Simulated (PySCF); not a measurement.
## Diatomics of I with the halogens

CCSD(T) with triple-zeta basis sets in PySCF, for the lowest determinant that a PBE0 search found; no spin–orbit coupling. De refers to high-spin ground-configuration atoms.

```json
{"M": "F", "basis": "def2-TZVPP", "reference, frozen orbitals": "RHF, 5", "state (unpaired electrons)": "singlet (closed shell)", "Re (Å)": "1.911", "ωe (cm⁻¹)": "619", "De (eV)": "2.73"}
{"M": "Cl", "basis": "def2-TZVPP", "reference, frozen orbitals": "RHF, 9", "state (unpaired electrons)": "singlet (closed shell)", "Re (Å)": "2.331", "ωe (cm⁻¹)": "385", "De (eV)": "2.17"}
{"M": "Br", "basis": "x2c-TZVPPall", "reference, frozen orbitals": "RHF, 27", "state (unpaired electrons)": "singlet (closed shell)", "Re (Å)": "2.485", "ωe (cm⁻¹)": "266", "De (eV)": "1.96"}
{"M": "I", "basis": "x2c-TZVPPall", "reference, frozen orbitals": "RHF, 36", "state (unpaired electrons)": "singlet (closed shell)", "Re (Å)": "2.691", "ωe (cm⁻¹)": "212", "De (eV)": "1.78"}
{"M": "At", "basis": "def2-TZVPP", "reference, frozen orbitals": "RHF, 8", "state (unpaired electrons)": "singlet (closed shell)", "Re (Å)": "2.771", "ωe (cm⁻¹)": "186", "De (eV)": "1.76"}
```

The shortest bond is that of IF (1.911 Å), the longest that of AtI (2.771 Å).

The rows differ in basis set, which adds steps of its own.

Down a group the atoms grow and get heavier, so bonds lengthen and wavenumbers fall; this series shows no clear exception.

Correlated steps freeze the inner cores (5 to 36 orbitals); shallow outer-core shells are correlated. Spin–orbit coupling is left out, which matters for elements this heavy, above all for dissociation energies. Where the molecule has an RHF reference, its open-shell atoms are computed with UHF.
